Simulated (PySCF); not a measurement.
**$^{29}$Si chemical shifts**

Computed data (PySCF): geometry from GFN2-xTB, GIAO PBE0/pcSseg-1 shieldings. Gas phase, equivalent nuclei averaged, non-relativistic Hamiltonian, one computed conformer.

Shieldings were converted by a linear fit to measured shifts: $^{29}$Si (scatter 8.9 ppm rms, 25.8 ppm with the 6 outliers that the fit left out vs TMS, solution or neat liquid). A few per cent of atoms miss by over 2 rms, more outside the fitted compound classes.

Task: Give the $^{29}$Si shifts of `C#CC#C[C@@H](Cl)[C@@H]1CC[SiH2]1`, `C=C([SiH2]/N=C/C)C1CC1`, `FC(F)(F)[SiH2]CCO[SiH3]`.

Result: 
```tsv
compound	environment	δ (ppm)
C#CC#C[C@@H](Cl)[C@@H]1CC[SiH2]1	silicon bonded to 2 C, 2 H, in a 4-membered ring	-33.7
C=C([SiH2]/N=C/C)C1CC1	silicon bonded to C, N, 2 H	-48.4
[F:1][C:2]([F:3])([F:4])[SiH2:5][CH2:6][CH2:7][O:8][SiH3:9]	Si9: silicon bonded to O, 3 H	-35.4
[F:1][C:2]([F:3])([F:4])[SiH2:5][CH2:6][CH2:7][O:8][SiH3:9]	Si5: silicon bonded to 2 C, 2 H	-61.3
```

Task: Match the shifts -36.5, -56.0, -129.3 ppm to `CC([SiH3])([SiH3])OC(F)(F)F`, `C#C/C=C(/C#C)C[SiH2]CCl`, `[H]/N=C/[C@@H](C1CC1)[C@H]1C[SiH2]1`.

Result: -36.5: C#C/C=C(/C#C)C[SiH2]CCl (silicon bonded to 2 C, 2 H); -56.0: CC([SiH3])([SiH3])OC(F)(F)F (silicon bonded to C, 3 H); -129.3: [H]/N=C/[C@@H](C1CC1)[C@H]1C[SiH2]1 (silicon bonded to 2 C, 2 H, in a 3-membered ring).

Cost: 6 timed runs behind this (PBE0/pcSseg-1 NMR shielding; inputs of 18 to 22 atoms) took 35 s to 1.8 min of wall time each (median 79 s), on one thread of various Arm Neoverse and Intel Xeon processors. The hosts were shared with other jobs.
